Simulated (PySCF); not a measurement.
Cost against size for one kind of job: delta-SCF UKS SCAN, pcX-2 on the ionised atom, pcseg-1 elsewhere, spin-free X2C (PySCF). Hardware: one thread of an Arm Neoverse N1, on a shared host. The host was shared with other jobs, so the times are rough.

| species (SMILES) | atoms | electrons | basis functions | SCF cycles | core holes | wall time |
| --- | --- | --- | --- | --- | --- | --- |
| C[SiH2]O | 9 | 34 | 118 | 52 | 4 | ? |
| [SiH3][O][GeH3] | 9 | 60 | 131 | 37 | 3 | ? |
| CB(C)NC(C)=O | 17 | 54 | 179 | 106 | 6 | ? |
| C=C[Si](Br)(C=C)C=C | 17 | 94 | 216 | 70 | 4 | 1.7 min |
| [SiH3][O][GeH2][N]1CCCC1 | 21 | 98 | 236 | 97 | 6 | 4.1 min |

**Question.** Estimate the withheld figures.

**Answer.** `C[SiH2]O`: 17 s; `[SiH3][O][GeH3]`: 15 s; `CB(C)NC(C)=O`: 2.4 min.

**Question.** With all rows, how does the wall time grow with the number of basis functions N?

**Answer.** A straight line through log(time) against log(N) has slope 4.0 between N = 118 and 236, and the rows scatter about it by a factor of about 1.7 (standard error of the fit). This is a fit to these rows, whose iteration counts differ, not the method's formal scaling.

**Question.** Which species took longest, and how many times the shortest run?

**Answer.** `[SiH3][O][GeH2][N]1CCCC1`, at 4.1 min: about 16 times the shortest (15 s).
